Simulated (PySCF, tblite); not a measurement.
Species: C4H9NO2Si.
Geometry (GFN2-xTB, Å), atoms numbered from 1 in this order:
```xyz
17
C4H9NO2Si angstrom
C     -2.3898    1.2142   -0.8077
C     -1.1340    0.6425   -0.2383
C     -0.8087   -0.7458   -0.7128
O     -0.3719   -1.0163   -1.7978
N     -0.4401    1.3140    0.5723
C      0.7617    0.7953    1.1122
O      1.0448   -0.5053    0.6916
Si     2.3360   -1.4362    1.0298
H     -3.2383    0.5858   -0.5406
H     -2.5410    2.2199   -0.4278
H     -2.3136    1.2308   -1.8940
H     -1.1117   -1.5350    0.0067
H      1.5738    1.4790    0.8274
H      0.6674    0.8257    2.2073
H      2.0167   -2.5973    0.2216
H      3.5726   -0.7472    0.6564
H      2.3691   -1.7119    2.4702
```

Method used: wB97X-D/def2-SVPD in PySCF (dipole) on a GFN2-xTB geometry, gas phase.

Take the most abundant isotopes and a rigid rotor. The values belong to one conformer with, in the numbering `[CH3:1]/[C:2]([CH:3]=[O:4])=[N:5]/[CH2:6][O:7][SiH3:8]`, C1–C2–C3–O4 75°, C2–N5–C6–O7 -2°, N5–C6–O7–Si8 178°.

Task: Give the principal moments of inertia and the rotational constants in GHz.

Result: Ia = 154.91, Ib = 471.42, Ic = 598.40 u·Å²; 505379 MHz·u·Å²/I gives 3262, 1072 and 844.5 MHz, that is A = 3.2625, B = 1.0720, C = 0.8445 GHz.

Task: What kind of rotor is it?

Result: An asymmetric top. Ray's parameter κ = (2B − A − C)/(A − C) = -0.812; −1 is the prolate and +1 the oblate limit.

Task: What does the inertial defect say?

Result: Not planar: Δ = Ic − Ia − Ib = -27.92 u·Å². For a rigid frame Δ = −2 Σ m c², so Σ m c² = 13.96 u·Å² lies off the ab plane: 8.26 from hydrogen and 5.70 from heavier atoms. The atom farthest from that plane is 1.41 Å away.

Task: Predict some low-J microwave lines.

Result: The dipole components are |μa| = 0.76 D, |μb| = 1.58 D, |μc| = 1.44 D. The squared components, which scale the intensities, stand as 0.23 : 1.00 : 0.83 (a : b : c). Some lines, for components of 0.1 D or more:

| type | branch | J(Ka,Kc) | MHz | lower level (cm⁻¹) |
| --- | --- | --- | --- | --- |
| c | Q | 3(1,3) ← 3(0,3) | 1695 | 0.381 |
| b | R | 1(1,1) ← 0(0,0) | 4107 | 0.000 |
| a | R | 3(1,3) ← 2(1,2) | 5398 | 0.257 |
| b | Q | 4(2,2) ← 4(1,3) | 6055 | 0.753 |
| a | R | 3(1,2) ← 2(1,1) | 6080 | 0.280 |
| a | R | 4(1,4) ← 3(1,3) | 7180 | 0.437 |
| b | Q | 3(2,2) ← 3(1,3) | 7605 | 0.437 |
| a | R | 4(2,3) ← 3(2,2) | 7653 | 0.691 |
| a | R | 4(3,2) ← 3(3,1) | 7698 | 1.076 |
| a | R | 4(2,2) ← 3(2,1) | 7816 | 0.694 |
| b | Q | 4(2,3) ← 4(1,4) | 8079 | 0.677 |
| c | R | 3(1,2) ← 2(0,2) | 8742 | 0.191 |
| b | R | 2(2,1) ← 1(1,0) | 10632 | 0.145 |
| c | R | 2(2,0) ← 1(1,0) | 10649 | 0.145 |
| c | R | 2(2,1) ← 1(1,1) | 10859 | 0.137 |
| b | Q | 3(3,0) ← 3(2,1) | 11448 | 0.694 |
| b | Q | 4(3,2) ← 4(2,3) | 11576 | 0.946 |
| b | R | 3(2,2) ← 2(1,1) | 12321 | 0.280 |
| c | R | 4(2,2) ← 3(1,2) | 14141 | 0.483 |
| b | R | 3(3,1) ← 2(2,0) | 17264 | 0.500 |
| c | R | 3(3,0) ← 2(2,0) | 17265 | 0.500 |
| b | R | 3(3,0) ← 2(2,1) | 17282 | 0.499 |
| b | R | 4(3,1) ← 3(2,2) | 19234 | 0.691 |
| c | R | 4(4,0) ← 3(3,0) | 23798 | 1.076 |
| c | R | 4(4,1) ← 3(3,1) | 23799 | 1.076 |

Task: Estimate the classical rotational partition function at 10 K, 200 K and 298.15 K.

Result: Point group C1, symmetry number σ = 1; q = (√π/σ)·√((kT/h)³/(ABC)), k/h = 20836.6 MHz/K: 3100 at 10 K, 277000 at 200 K, 505000 at 298.15 K.

Its GFN2-xTB frequencies are all real (lowest 31 cm⁻¹). Zero-point vibration and centrifugal distortion are left out. A rigid rotor knows nothing of internal rotation, which can split or shift real lines. Quadrupole hyperfine structure (14N) is left out.

Wall-clock times with 17 atoms in the input: TDDFT wB97X-D/def2-SVPD in PySCF, 2 min, on one thread of Arm Neoverse N1. The hosts were shared, so the times are rough.
